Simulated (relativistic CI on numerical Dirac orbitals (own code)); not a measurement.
# Energy levels of Th LXXII

Calculated at this level of theory: Dirac-Coulomb-Breit CI, separate exchange-only KLI orbitals for each configuration, QED by a radiative potential, unscaled Slater integrals (own radial code, finite nucleus).

CI space (outside the closed core [Ne]): 3s2 3p6 3d, 3s2 3p5 3d2, 3s 3p6 3d2, 3s2 3p6 4s, 3s2 3p6 4p, 3s2 3p6 4d, 3s2 3p5 3d 4s, 3s2 3p6 4f, 3s2 3p5 3d 4p, 3p6 3d3, 3p5 3d4, 3p5 3d3 4s. Double excitations out of closed p, d and f shells are left out; levels of such configurations are missing from the list, as are those of other unlisted configurations, and high levels can miss mixing partners. These lack a partner that the ground configuration has and come out too high: 3s2 3p5 3d 4p.

The lowest level is 3s2 3p6 3d 2D_3/2, with 100 % of that term; Hund's rules for 3s2 3p6 3d give 2D with J = 3/2, in agreement.

```tsv
No.	Configuration	Term	J	E (eV)	%	Lifetime (s)	jj configuration (%)
1	3s2 3p6 3d	2D	3/2	0.00	100		3d3/2 (100)
2	3s2 3p6 3d	2D	5/2	192.51	100	2.53e-08	3d5/2 (100)
3	3p5 3d2(3F)	4D°	3/2	328.42	35	1.86e-10	3p3/2^3 3d3/2^2 (100)
4	3p5 3d2(3F)	4D°	1/2	333.70	77	3.13e-11	3p3/2^3 3d3/2^2 (97)
5	3p5 3d2(3F)	4F°	5/2	337.58	32	6.02e-11	3p3/2^3 3d3/2^2 (99)
6	3p5 3d2(3F)	2G°	7/2	339.38	36	7.64e-07	3p3/2^3 3d3/2^2 (100)
7	3p5 3d2(1S)	2P°	3/2	371.71	36	1.46e-10	3p3/2^3 3d3/2^2 (99)
8	3p5 3d2(3F)	4D°	5/2	512.71	49	2.65e-09	3p3/2^3 3d3/2 3d5/2 (100)
9	3p5 3d2(3F)	4G°	9/2	517.46	69	1.90e-08	3p3/2^3 3d3/2 3d5/2 (100)
10	3p5 3d2(3F)	4F°	7/2	522.59	49	5.14e-11	3p3/2^3 3d3/2 3d5/2 (99)
11	3p5 3d2(3F)	4D°	3/2	528.36	49	1.82e-11	3p3/2^3 3d3/2 3d5/2 (99)
12	3p5 3d2(3P)	4P°	5/2	530.31	41	5.21e-11	3p3/2^3 3d3/2 3d5/2 (99)
13	3p5 3d2(1G)	2H°	11/2	531.29	75	5.37e-05	3p3/2^3 3d3/2 3d5/2 (100)
14	3p5 3d2(3F)	2G°	7/2	533.61	42	2.83e-10	3p3/2^3 3d3/2 3d5/2 (100)
15	3p5 3d2(3P)	2S°	1/2	543.09	35	6.05e-10	3p3/2^3 3d3/2 3d5/2 (100)
16	3p5 3d2(1G)	2F°	7/2	548.41	36	1.38e-10	3p3/2^3 3d3/2 3d5/2 (99)
17	3p5 3d2(3P)	4D°	5/2	550.77	50	1.16e-10	3p3/2^3 3d3/2 3d5/2 (100)
18	3p5 3d2(1G)	2G°	9/2	554.43	64	6.69e-07	3p3/2^3 3d3/2 3d5/2 (100)
19	3p5 3d2(3P)	4S°	3/2	555.86	38	1.34e-10	3p3/2^3 3d3/2 3d5/2 (99)
20	3p5 3d2(3F)	2D°	3/2	579.90	46	4.24e-13	3p3/2^3 3d3/2 3d5/2 (99)
21	3p5 3d2(1G)	2F°	5/2	587.64	81	3.53e-13	3p3/2^3 3d3/2 3d5/2 (99)
22	3p5 3d2(3P)	2P°	1/2	595.30	74	3.28e-13	3p3/2^3 3d3/2 3d5/2 (97)
23	3p5 3d2(3F)	4G°	11/2	708.91	75	1.39e-08	3p3/2^3 3d5/2^2 (100)
24	3p5 3d2(1D)	2D°	5/2	720.15	53	1.89e-10	3p3/2^3 3d5/2^2 (100)
25	3p5 3d2(3F)	4F°	9/2	722.90	51	1.26e-08	3p3/2^3 3d5/2^2 (100)
26	3p5 3d2(1D)	2F°	7/2	727.88	51	3.55e-12	3p3/2^3 3d5/2^2 (100)
27	3p5 3d2(1D)	2P°	1/2	737.64	59	1.87e-10	3p3/2^3 3d5/2^2 (100)
28	3p5 3d2(3F)	2F°	7/2	756.35	46	1.09e-12	3p3/2^3 3d5/2^2 (99)
29	3p5 3d2(1S)	2P°	3/2	768.50	51	1.07e-11	3p3/2^3 3d5/2^2 (100)
30	3p5 3d2(3F)	2D°	5/2	781.77	57	3.07e-13	3p3/2^3 3d5/2^2 (98)
31	3p5 3d2(1S)	2P°	3/2	784.21	61	3.89e-13	3p3/2^3 3d5/2^2 (98)
32	3p5 3d2(3F)	4G°	5/2	1232.72	49	2.38e-13	3p1/2 3p3/2^4 3d3/2^2 (100)
33	3p5 3d2(1S)	2P°	1/2	1289.48	53	7.12e-14	3p1/2 3p3/2^4 3d3/2^2 (99)
34	3p5 3d2(3F)	2D°	3/2	1292.87	51	3.58e-14	3p1/2 3p3/2^4 3d3/2^2 (99)
35	3p5 3d2(3F)	4G°	7/2	1415.81	50	1.53e-11	3p1/2 3p3/2^4 3d3/2 3d5/2 (100)
36	3p5 3d2(3F)	2D°	5/2	1418.98	25	1.44e-12	3p1/2 3p3/2^4 3d3/2 3d5/2 (100)
37	3p5 3d2(3P)	4D°	3/2	1426.93	40	3.93e-12	3p1/2 3p3/2^4 3d3/2 3d5/2 (100)
38	3p5 3d2(3P)	4P°	1/2	1430.98	48	1.51e-10	3p1/2 3p3/2^4 3d3/2 3d5/2 (100)
39	3p5 3d2(1G)	2H°	9/2	1433.70	55	1.49e-10	3p1/2 3p3/2^4 3d3/2 3d5/2 (100)
40	3p5 3d2(3F)	2D°	5/2	1468.95	35	5.56e-14	3p1/2 3p3/2^4 3d3/2 3d5/2 (99)
41	3p5 3d2(1G)	2F°	7/2	1473.46	54	6.12e-14	3p1/2 3p3/2^4 3d3/2 3d5/2 (99)
42	3p5 3d2(3P)	2P°	3/2	1481.79	41	5.41e-14	3p1/2 3p3/2^4 3d3/2 3d5/2 (100)
43	3s 3d2(3F)	4F	3/2	1535.87	74	3.78e-14	3s 3d3/2^2 (99)
44	3s 3d2(3F)	4F	5/2	1548.52	38	3.73e-14	3s 3d3/2^2 (99)
45	3s 3d2(3P)	4P	1/2	1576.05	50	3.75e-14	3s 3d3/2^2 (99)
```

Energies count from the lowest computed level; ° marks odd parity; lifetimes are radiative, by E1, M1, E2, M2, E3 decay to levels of this space only. Percentages are summed over parent terms; the parents shown are those of the largest component, closed shells are left out there. Filled j subshells are mostly left out of the jj labels.

The mean weight of the leading LS term, summed over parents, in these 45 levels is 53 %, and that of the leading jj configuration (from the same eigenvectors) 99 %, so jj coupling describes them better and the LS labels are nominal.

At this charge energies of transitions that change n are usually good to better than 1 %, and those within a shell (Δn = 0) to a few per cent.

LS names give the leading component of a level, which can be under half, so a name can repeat, a term be missing and a line seem to break the LS rules.

Timing: the run behind this took 0.36 s on one thread of Intel Xeon 6975P-C (Granite Rapids). The host was shared with other jobs.
